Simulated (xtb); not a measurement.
xtb input (GFN2-xTB):

```bash
xtb mol.xyz --gfn 2 --ohess tight --chrg 0 --uhf 1
```
mol.xyz:
```
20

C     -2.19525301    -1.00071799    -0.68882365
C     -1.11141914     0.07561792    -0.50588923
C     -1.69863847     1.29770867     0.16132528
C      0.08572438    -0.53838255     0.23159630
C      1.26770653     0.41399909     0.37457763
C      2.49660652    -0.26883491     0.98460034
C      3.66297388    -0.50483934     0.44791155
H     -1.82920329    -1.87425906    -1.18886640
H     -3.03422150    -0.58525920    -1.22749031
H     -2.55427766    -1.25553667     0.34167860
H     -0.75489884     0.33573299    -1.50192100
H     -1.98968507     1.17605061     1.22046847
H     -0.90664060     2.18698866     0.13394469
H     -2.53016858     1.72410494    -0.35979572
H     -0.20593088    -0.78543498     1.32451089
H      0.36863616    -1.48618999    -0.22257152
H      1.55176394     0.77496480    -0.64821299
H      1.07531353     1.32905889     0.87207631
H      3.84630585    -0.20345795    -0.59338205
H      4.46325498    -0.96197897     1.00315408
```

Output:

```
           -------------------------------------------------
          |                Calculation Setup                |
           -------------------------------------------------

           -------------------------------------------------
          |                 G F N 2 - x T B                 |
           -------------------------------------------------

        Reference                      10.1021/acs.jctc.8b01176
      * Hamiltonian:
        H0-scaling (s, p, d)           1.850000    2.230000    2.230000
        zeta-weighting                 0.500000
      * Dispersion:
        s8                             2.700000
        a1                             0.520000
        a2                             5.000000
        s9                             5.000000
      * Repulsion:
        kExp                           1.500000    1.000000
        rExp                           1.000000
      * Coulomb:
        alpha                          2.000000
        third order                    shell-resolved
        anisotropic                    true
        a3                             3.000000
        a5                             4.000000
        cn-shift                       1.200000
        cn-exp                         4.000000
        max-rad                        5.000000

          ...................................................
          :                      SETUP                      :
          :.................................................:
          :  # basis functions                  41          :
          :  # atomic orbitals                  41          :
          :  # shells                           27          :
          :  # electrons                        41          :
          :  max. iterations                   250          :
          :  Hamiltonian                  GFN2-xTB          :
          :  restarted?                      false          :
          :  GBSA solvation                  false          :
          :  PC potential                    false          :
          :  electronic temp.          300.0000000     K    :
          :  accuracy                    1.0000000          :
          :  -> integral cutoff          0.2500000E+02      :
          :  -> integral neglect         0.1000000E-07      :
          :  -> SCF convergence          0.1000000E-05 Eh   :
          :  -> wf. convergence          0.1000000E-03 e    :
          :  Broyden damping             0.4000000          :
          :  net charge                          0          :
          :  unpaired electrons                  1          :
          ...................................................

 iter      E             dE          RMSdq      gap      omega  full diag
   1    -21.7663736 -0.217664E+02  0.332E+00    3.50       0.0  T
   2    -21.8072706 -0.408969E-01  0.192E+00    3.63       1.0  T
   3    -21.8033720  0.389856E-02  0.967E-01    3.35       1.0  T
   4    -21.8062325 -0.286048E-02  0.537E-01    3.65       1.0  T
   5    -21.8106708 -0.443831E-02  0.103E-01    3.51       1.0  T
   6    -21.8107553 -0.844854E-04  0.417E-02    3.53       1.0  T
[...]
eigval :      781.42   853.90   881.44   907.69   947.72   959.79
eigval :      978.69   999.51  1023.00  1075.82  1119.14  1150.06
eigval :     1186.09  1201.98  1247.68  1262.34  1310.50  1339.09
eigval :     1358.85  1382.15  1410.18  1422.84  1439.89  1487.73
eigval :     1499.37  1502.52  1507.24  1513.96  1804.34  2807.62
eigval :     2833.77  2918.20  2948.38  2970.22  2983.43  3025.83
eigval :     3027.59  3030.83  3033.91  3037.75  3042.61  3043.92
 reduced masses (amu)
   1: 10.18   2: 10.23   3:  9.47   4:  9.78   5:  9.30   6: 10.15   7:  8.12   8:  8.16
   9:  6.94  10:  7.29  11:  1.78  12:  2.04  13:  8.11  14:  7.69  15:  7.41  16:  7.71
  17:  7.68  18:  7.78  19:  2.93  20:  4.06  21:  7.80  22:  4.46  23:  2.75  24:  5.00
  25:  5.06  26:  6.24  27:  7.22  28:  8.60  29:  5.38  30:  7.55  31:  6.16  32:  5.71
  33:  3.39  34:  2.87  35:  3.81  36:  4.73  37:  5.14  38:  2.18  39:  3.27  40:  3.07
  41:  1.93  42:  1.87  43:  1.62  44:  1.59  45:  1.60  46:  1.53  47: 11.82  48:  1.73
  49:  1.73  50:  1.74  51:  1.67  52:  1.96  53:  1.52  54:  1.88  55:  1.94  56:  1.91
  57:  1.79  58:  1.32  59:  1.74  60:  1.43
 IR intensities (km·mol⁻¹)
   1:  0.05   2:  0.02   3:  0.08   4:  0.06   5:  0.07   6:  0.06   7:  1.62   8:  0.27
   9:  0.07  10:  1.74  11:  0.13  12:  0.11  13:  3.33  14:  1.33  15:  0.41  16:  0.52
  17:  2.58  18:  1.12  19:  6.43  20: 29.67  21:  3.05  22:  1.45  23:  2.33  24:  3.79
  25:  2.10  26:  2.01  27:  5.04  28:  2.04  29:  9.34  30:  1.99  31:  7.85  32:  7.17
  33:  0.39  34:  0.47  35:  3.99  36:  6.90  37:  0.79  38:  0.38  39:  4.02  40:  2.06
  41:  1.00  42:  0.76  43:  0.21  44:  1.10  45:  2.10  46:  4.02  47: 73.19  48: 25.40
  49: 45.38  50: 47.71  51: 13.69  52: 60.26  53: 31.08  54:  2.21  55: 15.64  56: 94.73
  57: 57.40  58: 53.77  59: 19.33  60: 33.97
 Raman intensities (Ä⁴*amu⁻¹)
   1:  0.00   2:  0.00   3:  0.00   4:  0.00   5:  0.00   6:  0.00   7:  0.00   8:  0.00
   9:  0.00  10:  0.00  11:  0.00  12:  0.00  13:  0.00  14:  0.00  15:  0.00  16:  0.00
  17:  0.00  18:  0.00  19:  0.00  20:  0.00  21:  0.00  22:  0.00  23:  0.00  24:  0.00
  25:  0.00  26:  0.00  27:  0.00  28:  0.00  29:  0.00  30:  0.00  31:  0.00  32:  0.00
  33:  0.00  34:  0.00  35:  0.00  36:  0.00  37:  0.00  38:  0.00  39:  0.00  40:  0.00
  41:  0.00  42:  0.00  43:  0.00  44:  0.00  45:  0.00  46:  0.00  47:  0.00  48:  0.00
  49:  0.00  50:  0.00  51:  0.00  52:  0.00  53:  0.00  54:  0.00  55:  0.00  56:  0.00
Molecule has no symmetry elements
It seems to be the C1 point group
  57:  0.00  58:  0.00  59:  0.00  60:  0.00
 output can be read by thermo (or use thermo option).
 writing <g98.out> molden fake output.
 recommended (thermochemical) frequency scaling factor: 1.0
           -------------------------------------------------
          |             Thermodynamic Functions             |
           -------------------------------------------------

c1  symmetry found (for desy threshold:  0.10E+00) used in thermo

          ...................................................
          :                      SETUP                      :
          :.................................................:
          :  # frequencies                          54      :
          :  # imaginary freq.                       0      :
          :  linear?                             false      :
          :  only rotor calc.                    false      :
          :  symmetry                               c1      :
          :  rotational number                       1      :
          :  scaling factor                  1.0000000      :
          :  rotor cutoff                   50.0000000 cm⁻¹ :
          :  imag. cutoff                  -20.0000000 cm⁻¹ :
          :.................................................:

    mode    ω/cm⁻¹     T·S(HO)/kcal·mol⁻¹    T·S(FR)/kcal·mol⁻¹   T·S(vib)
   ------------------------------------------------------------------------
       1     36.58    -1.62083 ( 22.27%)    -1.14875 ( 77.73%)    -1.25386
       2     53.32    -1.39844 ( 56.39%)    -1.03725 ( 43.61%)    -1.24092
       3     92.55    -1.07499 ( 92.15%)    -0.87401 (  7.85%)    -1.05921
       4    166.73    -0.73705 ( 99.20%)    -0.69969 (  0.80%)    -0.73675
       5    205.78    -0.62039 ( 99.65%)    -0.63736 (  0.35%)    -0.62045
       6    231.59    -0.55651 ( 99.78%)    -0.60236 (  0.22%)    -0.55661
       7    277.66    -0.46154 ( 99.89%)    -0.54862 (  0.11%)    -0.46163
       8    288.41    -0.44225 ( 99.91%)    -0.53738 (  0.09%)    -0.44233
   ------------------------------------------------------------------------

   temp. (K)  partition function   enthalpy   heat capacity  entropy
                                   cal/mol     cal/K/mol   cal/K/mol   J/K/mol
 298.15  VIB  0.115E+04             4255.739     26.094     26.473
         ROT  0.326E+06              888.752      2.981     28.206
         INT  0.376E+09             5144.491     29.075     54.680
         TR   0.927E+27             1481.254      4.968     39.615
         TOT                        6625.7451    34.0432    94.2943   394.5274

       T/K    H(0)-H(T)+PV         H(T)/Eh          T*S/Eh         G(T)/Eh
   ------------------------------------------------------------------------
    298.15    0.105588E-01    0.186824E+00    0.448023E-01    0.142022E+00
   ------------------------------------------------------------------------

         :::::::::::::::::::::::::::::::::::::::::::::::::::::
         ::                  THERMODYNAMIC                  ::
         :::::::::::::::::::::::::::::::::::::::::::::::::::::
         :: total free energy         -21.356007992623 Eh   ::
         ::.................................................::
         :: total energy              -21.498029587783 Eh   ::
         :: zero point energy           0.176265069295 Eh   ::
         :: G(RRHO) w/o ZPVE           -0.034243474135 Eh   ::
         :: G(RRHO) contrib.            0.142021595161 Eh   ::
         :::::::::::::::::::::::::::::::::::::::::::::::::::::

optimized geometry written to: xtbopt.xyz

           -------------------------------------------------
          | TOTAL ENERGY              -21.498029587783 Eh   |
          | TOTAL ENTHALPY            -21.311205721638 Eh   |
          | TOTAL FREE ENERGY         -21.356007992623 Eh   |
          | GRADIENT NORM               0.000239890506 Eh/α |
          | HOMO-LUMO GAP               3.229148290354 eV   |
           -------------------------------------------------

------------------------------------------------------------------------
Note: The following floating-point exceptions are signalling: IEEE_UNDERFLOW_FLAG IEEE_DENORMAL
normal termination of xtb
------------------------------------------------------------------------
 total:
 SCF:
 ANC optimizer:
 analytical hessian:
```
